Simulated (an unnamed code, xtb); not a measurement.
One start, two levels: SnBr4 (intended: SMILES [Br][Sn]([Br])([Br])[Br]), bond Sn2-Br5 stretched by 0.9 A.

```xyz
5

Br    -2.3332    -0.8025     0.8715
Sn     0.0000    -0.0408     0.1738
Br     1.6795    -1.8976     0.6489
Br     0.6418     2.0450     1.5017
Br     0.0120     0.6960    -3.1957
```
Charge 0, spin multiplicity 1.

With GFN2-xTB in xtb the first stationary point (minimum) lies 82.5 kJ/mol below the start; the intended bonds are there; point group Td.

Question: What does PBE0/def2-TZVP with def2 ECPs, restricted (unnamed code) give from the same start?

Answer: The same connectivity: the first stationary point (minimum) lies 214.7 kJ/mol below the start; the intended bonds are there; point group Td.
Bonds (Å): Br1–Sn2 2.448, Sn2–Br3 2.448, Sn2–Br4 2.448, Sn2–Br5 2.448; angles (°): Br1–Sn2–Br3 109.5, Br1–Sn2–Br4 109.5, Br1–Sn2–Br5 109.5, Br3–Sn2–Br4 109.5, Br3–Sn2–Br5 109.5, Br4–Sn2–Br5 109.5.  Bonds are judged by distance (1.2 times the sum of covalent radii, 1.32 for bridging hydrogen, 1.5 where pieces are held stiffly; atoms across a flat four-ring of two O, N, S or halogen bridges, and doubly bridged s-block atoms, are not joined).
